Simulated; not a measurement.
C3H3Cl, SMILES `C=C[C]Cl` (triplet; the order of the spin states depends on the level; C–C–C–Cl torsion 0°) (charge 0, multiplicity 3). This triplet lies 0.08 eV below the relaxed singlet at the level B3LYP/cc-pVTZ // PBE0-D3(BJ)/def2-TZVP; other levels give the other order.

Cartesian coordinates (Å):
SMILES: C(=C)[C]Cl
```xyz
7

C     -0.9095     0.3371    -0.0957
C      0.0439    -0.6320     0.0969
C      1.4004    -0.4300     0.1341
Cl     2.3311     0.9333    -0.0242
H     -0.6338     1.3745    -0.2374
H     -1.9601     0.0807    -0.1096
H     -0.2720    -1.6634     0.2358
```
Charge 0, spin multiplicity 3.

Frozen-core energies in 6-31g from the program at a geometry from PBE0-D3(BJ)/def2-TZVP; the HF reference has <S^2> = 2.25 and the T1 diagnostic is 0.029.

```tsv
level	energy (Ha)
HF	-574.66390
MP2	-574.90971
CCSD	-574.95616
```

Problem. Estimate the energies of CCSD(T), CCSDT and CCSDT(Q), and give each level's difference from CCSDT(Q).

Solution. 
| level | energy (Ha) | difference from CCSDT(Q) (mHa) |
|---|---|---|
| MP2 | -574.90971 | 56.59 |
| CCSD | -574.95616 | 10.14 |
| CCSD(T) | -574.96440 | 1.90 |
| CCSDT | -574.96580 | 0.50 |
| CCSDT(Q) | -574.96630 | 0.00 |
